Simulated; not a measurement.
Relaxed structures of C2H5NSi, closed shell (PBE0-D4/def2-TZVP; forces vanish, vibrations not checked; lower isomers may exist, and structures with a doubtful reference or unclear bonds are left out; Å). Computed with an electronic-structure code (basis: def2-TZVPP); correlated methods freeze the cores.

(1) Rank them by CCSD(T) energy, lowest first, and give each one's height above the lowest. Links in brackets join atoms within 1.22 times the sum of their covalent radii (1.1 for two metals). (To be estimated.)
A.
C₂H₅NSi (N=C=C[SiH3])
```
9
angstrom
N 0.5005 1.8351 -1.5143
C 0.6421 0.8637 -0.7988
C 0.7728 -0.1005 0.0742
Si -0.7009 -0.8044 0.9414
H 0.3389 1.6742 -2.5042
H 1.7743 -0.4735 0.2652
H -1.9154 -0.1009 0.4575
H -0.8315 -2.2604 0.6650
H -0.5809 -0.6335 2.4140
```
B.
C₂H₅NSi ([CH][N][CH][SiH3])
```
9
angstrom
N 0.6366 0.8316 -0.8019
C 0.5062 1.7963 -1.5089
C 0.7609 -0.0948 0.0731
Si -0.7095 -0.8096 0.9491
H 0.3522 1.7074 -2.5830
H 1.7780 -0.4265 0.2694
H -1.9195 -0.0926 0.4745
H -0.8420 -2.2637 0.6622
H -0.5700 -0.6552 2.4223
```
C.
C₂H₅NSi (NC#C[SiH3])
```
9
angstrom
N 0.9985 1.8968 -1.7075
C 0.3846 1.0586 -0.8699
C -0.1262 0.2739 -0.0992
Si -0.8764 -0.8963 1.0525
H 0.7849 1.7854 -2.6866
H 1.0512 2.8604 -1.4155
H -2.3539 -0.7376 1.1072
H -0.5715 -2.2881 0.6305
H -0.3301 -0.6738 2.4163
```
D.
C₂H₅NSi (N=C1C[SiH2]1)
```
9
angstrom
N 0.5074 1.3251 -1.4085
C 0.3154 0.4847 -0.4945
C 1.2160 -0.1725 0.5098
Si -0.5856 -0.6891 0.6209
H -0.3653 1.5404 -1.8928
H 1.9490 -0.8693 0.1057
H 1.6390 0.4823 1.2702
H -0.9750 -2.0344 0.1428
H -1.4108 -0.1797 1.7389
```
E.
C₂H₅NSi (C[SiH]=C=N)
```
9
angstrom
N 0.5324 1.8450 -1.7838
C 0.6258 0.9703 -0.9606
C -0.6989 -0.8213 1.0258
Si 0.8594 0.1687 0.6205
H 0.3647 1.6424 -2.7670
H 2.0276 -0.7177 0.3430
H -1.5820 -0.1933 0.8922
H -0.8024 -1.7150 0.4095
H -0.6676 -1.1256 2.0742
```

The T1 diagnostic stays at or below 0.025. The restricted Hartree–Fock reference is unstable towards an unrestricted one at one or more of these structures.

Results:

(1) The calculation gives: A (0.0 kJ/mol), C (39.2 kJ/mol), E (66.5 kJ/mol), D (86.8 kJ/mol), B (136.7 kJ/mol). Heights count from the lowest.

For scale, one of the runs: CCSD(T)/def2-TZVPP, 205 basis functions, launched by `dft run in.yaml --threads 2 --pin off --events-out ev --progress --plain --max-ram 4352MiB`. Time: 63 s of wall clock on 2 CPU threads of an Intel Xeon Platinum 8175M; the host was shared. Peak host memory: 2.6 GiB.
